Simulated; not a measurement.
The numbers below are computed, except where a source is named.
Coulomb parameter of the 6d shell of the lawrencium ion Lr+ in the model configuration [Rn] 5f14 6d1 7s1, as a second difference U = [E(n + 0.25) + E(n - 0.25) - 2 E(n)] / (0.25)^2 with all orbitals relaxed. "Bare": the charge of the atom changes with n. "Screened": the 7s shell takes up the change at fixed total charge, which measures U(6d,6d) + U(7s,7s) - 2 U(6d,7s). Code: a radial shooting solver on a logarithmic mesh with Libxc functionals. Model: Dirac Kohn-Sham, PBE, spin-unpolarised, spherical densities, finite nucleus; open shells are shared between the two j in proportion to 2j + 1; Fermi nuclear charge, rms radius 5.95 fm (estimated from 0.836 A^(1/3) + 0.57 fm). Estimate both.

Answer. U(bare) = 7.269 eV, U(screened by 7s) = 0.150 eV.

Time and hardware: 5 timed runs behind this needed 0.16 to 0.17 s of wall time each (median 0.16 s), on one thread (processor not recorded).
